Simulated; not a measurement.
The numbers below are computed, except where a source is named.
U LVII, 36 electrons, occupied as [Kr]. Level of theory: scalar-relativistic Kohn-Sham, PBE, spin-unpolarised, spherical densities, point nucleus (a radial shooting solver on a logarithmic mesh with Libxc functionals).

Normalised radial functions P(r) = r R(r), r in bohr:

```
   r/bohr * 2p (the largest magnitude, 4.18, reaches the edge; | marks zero)
0.0009887 |*
 0.001115 |*
 0.001257 |*
 0.001417 |*
 0.001585 |*
 0.001787 |*
 0.002015 | *
 0.002272 | *
 0.002562 | *
 0.002888 |  *
  0.00323 |  *
 0.003642 |   *
 0.004107 |    *
  0.00463 |     *
 0.005221 |      *
 0.005886 |       *
 0.006584 |         *
 0.007423 |           *
  0.00837 |             *
 0.009437 |               *
  0.01064 |                  *
   0.0119 |                     *
  0.01342 |                        *
  0.01513 |                            *
  0.01706 |                                *
  0.01923 |                                    *
  0.02169 |                                        *
  0.02426 |                                            *
  0.02735 |                                               *
  0.03083 |                                                   *
  0.03477 |                                                     *
   0.0392 |                                                      *
   0.0442 |                                                      *
  0.04943 |                                                    *
  0.05574 |                                                  *
  0.06284 |                                             *
  0.07085 |                                        *
  0.07989 |                                 *
  0.08936 |                           *
   0.1007 |                    *
   0.1136 |              *
   0.1281 |         *
   0.1444 |      *
   0.1628 |   *
   0.1821 | *
   0.2053 |*
   0.2315 *
    0.261 *
   0.2943 *
   0.3318 *
   0.3712 *
   0.4185 *
   0.4718 *
    0.532 *
   0.5998 *
   0.6763 *
   0.7564 *
   0.8529 *
   0.9616 *
```

2p: eigenvalue -21160 eV, 0 radial nodes, <r> = 0.0533 bohr, 90 % of the charge inside 0.0872 bohr.

The calculation behind this needed 0.11 s (wall time) on one thread (processor not recorded).
